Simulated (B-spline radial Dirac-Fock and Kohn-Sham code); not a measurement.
## Core-level shifts of neptunium with charge state

Model: multi-electron Dirac-Fock with separately optimised hole states, Breit and Lamb-shift corrections added in first order. Program: a radial atomic solver. Each ion is free and in its tabulated ground configuration. Correlation and solid-state effects are left out.

Reference: Np¹⁷⁺, [Xe] 4f14 5d8, with K 119010.0 eV, L3 17953.8 eV, M1 6089.7 eV, M2 5714.0 eV, N2 1673.4 eV. Shifts from it, in eV (a dash: the subshell is empty, belongs to an open shell averaged over j, or its hole state is left out as unreliable):

```csv
ion,configuration,K,L3,M1,M2,N2
Np¹⁸⁺,[Xe] 4f14 5d7,+35.9,+35.9,+34.9,+35.0,+33.5
Np¹⁹⁺,[Xe] 4f14 5d6,?,?,?,?,?
Np²⁰⁺,[Xe] 4f14 5d5,+110.2,+110.1,+106.8,+107.1,+102.3
Np²¹⁺,[Xe] 4f14 5d4,+148.6,+148.4,+143.8,+144.2,+137.7
Np²²⁺,[Xe] 4f14 5d3,+187.7,+187.5,+181.6,+182.0,+173.6
```

**Question.** Give the missing shifts for Np¹⁹⁺.

**Answer.** K +72.7, L3 +72.6, M1 +70.5, M2 +70.7, N2 +67.6 (eV).

Values without a named source are computed, but for edge energies of neutral atoms, which are taken from tables.
